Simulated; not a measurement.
Reactions of `[OH][Ti]([OH])([OH])[F]`.

Calculated with an electronic-structure code (gas phase, PBE0-D4/def2-TZVP geometries, no zero-point term in ΔE). CCSD(T)/CBS is the MP2 limit (def2-TZVPP, def2-QZVPP) plus CCSD(T) − MP2 in def2-TZVPP, frozen cores. This one scheme is used for every species. Elements past krypton have def2 core potentials. For Br, I, Ti outer-core shells are correlated without core-valence functions, which leaves a few kJ/mol of doubt a bond. Scalar relativity is left out up to krypton. Each species was taken in one conformer, which may not be the lowest.

```json
{"reaction": "`[OH][Ti]([OH])([OH])[F]` + H₂S → `[OH][Ti]([OH])([OH])[SH]` + H–F", "CCSD(T)/CBS(def2) (kcal/mol)": "16.0"}
{"reaction": "`[OH][Ti]([OH])([OH])[F]` + HI → `[OH][Ti]([OH])([OH])[I]` + H–F", "CCSD(T)/CBS(def2) (kcal/mol)": "2.1"}
{"reaction": "`[OH][Ti]([OH])([OH])[F]` + H₂O → `[OH][Ti]([OH])([OH])[OH]` + H–F", "CCSD(T)/CBS(def2) (kcal/mol)": "11.0"}
{"reaction": "`[OH][Ti]([OH])([OH])[F]` + HBr → `[OH][Ti]([OH])([OH])[Br]` + H–F", "CCSD(T)/CBS(def2) (kcal/mol)": "?"}
{"reaction": "`[OH][Ti]([OH])([OH])[F]` + NH₃ → `[NH2][Ti]([OH])([OH])[F]` + H₂O", "CCSD(T)/CBS(def2) (kcal/mol)": "?"}
{"reaction": "`[OH][Ti]([OH])([OH])[F]` + CH₄ → `[CH3][Ti]([OH])([OH])[F]` + H₂O", "CCSD(T)/CBS(def2) (kcal/mol)": "33.6"}
{"reaction": "`[OH][Ti]([OH])([OH])[F]` + `C#C` → `C#[C][Ti]([OH])([OH])[OH]` + H–F", "CCSD(T)/CBS(def2) (kcal/mol)": "30.9"}
{"reaction": "`[OH][Ti]([OH])([OH])[F]` + HCl → `[OH][Ti]([OH])([F])[Cl]` + H₂O", "CCSD(T)/CBS(def2) (kcal/mol)": "-8.2"}
{"reaction": "`[OH][Ti]([OH])([OH])[F]` + HCl → `[OH][Ti]([OH])([OH])[Cl]` + H–F", "CCSD(T)/CBS(def2) (kcal/mol)": "?"}
{"reaction": "`[OH][Ti]([OH])([OH])[F]` + H–F → `[OH][Ti]([OH])([F])[F]` + H₂O", "CCSD(T)/CBS(def2) (kcal/mol)": "-10.2"}
```

Problem. Fill in the missing values. (Best estimate.)

Solution. The calculation gave: `[OH][Ti]([OH])([OH])[F]` + HBr → `[OH][Ti]([OH])([OH])[Br]` + H–F: +0.5 kcal/mol; `[OH][Ti]([OH])([OH])[F]` + NH₃ → `[NH2][Ti]([OH])([OH])[F]` + H₂O: +12.4 kcal/mol; `[OH][Ti]([OH])([OH])[F]` + HCl → `[OH][Ti]([OH])([OH])[Cl]` + H–F: +1.6 kcal/mol.

Largest T1 diagnostic: 0.025, for `[OH][Ti]([OH])([OH])[SH]`.

Wall-clock times of runs on species here (2 to 10 atoms): PBE0-D4/def2-TZVPP single point (20 runs), 0.15 to 4.5 s each on 2 to 8 threads, plus one NVIDIA H100 GPU for one of the runs; CCSD(T)/def2-TZVPP single point (20 runs), 0.25 s to 6 min each on 2 to 8 threads, plus one NVIDIA H100 GPU for 2 of the runs; MP2/def2-QZVPP single point (10 runs), 12 to 30 s each on 4 to 8 threads; PBE0-D4/def2-TZVP vibrational analysis (20 runs), 0.8 s to 2.9 min each on 2 to 8 threads, plus one NVIDIA H100 GPU for 2 of the runs. They ran on various AMD EPYC and Arm Neoverse processors (where recorded). Some hosts and some GPUs were shared, so the times are rough. The program was a development build.
